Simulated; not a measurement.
The numbers below are computed, except where a source is named.
Coulomb parameter of the 5f shell of the fermium ion Fm2+ in the model configuration [Rn] 5f10 7p2, as a second difference U = [E(n + 0.25) + E(n - 0.25) - 2 E(n)] / (0.25)^2 with all orbitals relaxed. "Bare": the charge of the atom changes with n. "Screened": the 7p shell takes up the change at fixed total charge, which measures U(5f,5f) + U(7p,7p) - 2 U(5f,7p). Level of theory: Dirac Kohn-Sham, LDA (Slater exchange, Perdew-Wang correlation), spin-unpolarised, spherical densities, point nucleus; open shells are shared between the two j in proportion to 2j + 1 (a radial shooting solver on a logarithmic mesh with Libxc functionals).

\begin{tabular}{lrr}
case & configuration & E - E(n) (eV) \\ \hline
start & [Rn] 5f10 7p2 & 0.000 \\
bare +0.25 & [Rn] 5f10.25 7p2 & -8.389 \\
bare -0.25 & [Rn] 5f9.75 7p2 & 9.354 \\
screened +0.25 & [Rn] 5f10.25 7p1.75 & -5.068 \\
screened -0.25 & [Rn] 5f9.75 7p2.25 & 5.480 \\
\end{tabular}

U(bare) = 15.438 eV, U(screened by 7p) = 6.604 eV.

Cost: 5 timed runs behind this took 0.25 to 0.28 s of wall time each (median 0.27 s), on one thread (processor not recorded).
